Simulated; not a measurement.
A geometry optimisation was started from the structure below. Al(Me)(OiPr) (intended: SMILES [CH3][Al][O]C(C)C), every atom displaced at random, sigma 0.10 A.

```xyz
16

Al     0.4986     0.0303     1.8529
C     -0.1084     1.3383     3.1881
H     -0.6425     0.9185     4.0507
H     -0.6461     2.2618     2.9479
H      0.8297     1.9926     3.6747
O      0.0667    -0.1474     0.4116
C     -0.2844    -0.2464    -0.8547
C     -0.6125    -1.8244    -1.2369
C      0.7979     0.4129    -2.0044
H     -1.3773     0.3888    -1.2509
H      0.5085    -2.3936    -1.2248
H     -0.9493    -1.8963    -2.3921
H     -1.1939    -2.1748    -0.6304
H      0.9599     1.3102    -1.6358
H      1.7738    -0.2307    -1.9697
H      0.3793     0.2601    -2.9260
```
Charge 0, spin multiplicity 2.

Calculation: PBE/def2-TZVP, unrestricted.

After 63 energy evaluations the energy has fallen by 91.6 kcal/mol and the intended bonds are there. Against the start: Newly counted as bonds: C7–H10 (1.32 → 1.11 Å). The end point (C1): very flat minimum (lowest mode 10 cm⁻¹; its symmetry is not resolved).

Final geometry:
```xyz
16

Al     0.7817     0.3948     1.5391
C      0.0434     1.2425     3.1746
H     -0.6453     0.5370     3.6666
H     -0.5287     2.1398     2.8922
H      0.8258     1.5215     3.8927
O     -0.3387     0.3198     0.2390
C     -0.4256    -0.1684    -1.0908
C     -0.5326    -1.6924    -1.0969
C      0.7406     0.3296    -1.9431
H     -1.3628     0.2453    -1.5116
H      0.3955    -2.1418    -0.7088
H     -0.6991    -2.0725    -2.1162
H     -1.3687    -2.0212    -0.4641
H      0.7970     1.4271    -1.9160
H      1.6922    -0.0771    -1.5648
H      0.6252     0.0159    -2.9916
```

At the end point <S²> = 0.75. Bonds are judged by distance (1.2 times the sum of covalent radii, 1.32 for bridging hydrogen, 1.5 where pieces are held stiffly; atoms across a flat four-ring of two O, N, S or halogen bridges, and doubly bridged s-block atoms, are not joined).
